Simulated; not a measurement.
AlMe2(AsH2) (C₂H₈AlAs). The state is a singlet with charge 0. Geometry PBE-D4/def2-SVP, basis def2-TZVP.

```csv
run,HOMO (eV),LUMO (eV)
A,-8.93,0.98
B,-8.76,0.70
C,-6.35,-1.12
D,-7.64,-0.11
E,-5.97,-1.37
F,-6.75,-0.90
```

**Question.** The runs used BHLYP, PBE0, r2SCAN, r2SCANh, ωB97M-V, ωB97X-V. Estimate which is which.

**Answer.** A ωB97X-V (range-separated); B ωB97M-V (range-separated); C r2SCANh (10 % exact exchange); D BHLYP (50 % exact exchange); E r2SCAN (0 % exact exchange); F PBE0 (25 % exact exchange). Exact exchange lowers occupied and raises empty levels; among semilocal functionals meta-GGAs tend to open the gap a little, and such runs are hard to tell apart. The gap grows from 4.60 eV (r2SCAN) to 9.90 eV (ωB97X-V).

Cost: 6 timed runs behind this (inputs of 12 atoms) took 2.8 to 8.5 s of wall time each (median 4.3 s), on 4 threads of Arm Neoverse V2. The hosts were shared with other jobs. The program was a development build.
